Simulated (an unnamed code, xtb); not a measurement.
**Relative energy of two structures of CH3Al2Br**

We compare I, a singlet given by its coordinates, with II, `[Al][CH2][AlH][Br]`, a singlet. Both are isolated molecules in the gas phase, relaxed with PBE0-D3(BJ)/def2-SVP; the shapes shown needn't be the lowest conformers.

I (Å):

```xyz
7

C     1.2418   -0.5621   -0.3182
Al   -3.1911    0.7585    0.2141
Al   -0.6911   -0.2125   -0.1887
Br   -0.8771    2.0484    0.8364
H     1.7333    0.2110   -0.9337
H     1.4610   -1.5457   -0.7629
H     1.7084   -0.5247    0.6812
```

Close contacts (Å): C1–Al3 1.97, Al2–Al3 2.71, Al2–Br4 2.72, Al3–Br4 2.49, C1–H5 1.10, C1–H6 1.10, C1–H7 1.10.

II (Å):

```csv
atom,x (Å),y (Å),z (Å)
C,-1.1133,0.9607,-1.0579
Al,-2.1065,1.3721,-2.6483
Al,0.2117,2.2339,-0.2827
Br,-3.8098,2.8667,-2.4604
H,-1.7817,0.8578,-4.1093
H,-0.5814,-0.0043,-1.1846
H,-1.8366,0.8545,-0.2211
```

Task: Which of the two would you expect CCSD(T)/def2-SVP + ΔMP2/def2-TZVPP electronic energies to favour?

Result: Structure II; the calculation gives E(II) − E(I) = −28.2 kJ/mol.

The same difference at several levels:

```csv
level,geometry,E(II) − E(I) (kJ/mol),departure from the last row (kJ/mol),"job, with rough time for the two"
PBE0-D3(BJ)/def2-SVP,PBE0-D3(BJ)/def2-SVP,−14.9,+13.4,"optimisation, 64 s"
HF/def2-SVP,PBE0-D3(BJ)/def2-SVP,−54.6,−26.4,part of the CCSD(T) run
MP2/def2-SVP,PBE0-D3(BJ)/def2-SVP,−46.4,−18.2,part of the CCSD(T) run
CCSD(T)/def2-SVP,PBE0-D3(BJ)/def2-SVP,−37.2,−9.0,single point
CCSD(T)/def2-SVP + ΔMP2/def2-TZVPP,PBE0-D3(BJ)/def2-SVP,−28.2,,"single point, 23 s"
```

The levels shown agree on the order. The largest departure from CCSD(T)/def2-SVP + ΔMP2/def2-TZVPP is that of HF/def2-SVP, 26.4 kJ/mol. Levels run at GFN2-xTB geometries aren't shown. The last row adds to CCSD(T) the change of the MP2 difference between the two basis sets, here +9.0 kJ/mol.

With harmonic frequencies from PBE0-D3(BJ)/def2-SVP (ideal gas, rigid rotor, one conformer each, 298.15 K, 1 atm): on the last row, ΔE + ΔZPE = −39.1 kJ/mol. A mode under 50 cm⁻¹ makes harmonic enthalpies and free energies unreliable, so none is given.

The correlated steps freeze 20 core orbitals; the filled d shell of Br is correlated, in a basis made for valence electrons. Codes used: unnamed code; the last row on 1 thread of Intel(R) Xeon(R) 6975P-C (Granite Rapids) on a shared host.

Time and hardware: 14 timed runs behind this (inputs of 7 atoms), on one thread of Intel Xeon 6975P-C (Granite Rapids). The machines were shared, so the times are rough. The unnamed code was a development build.
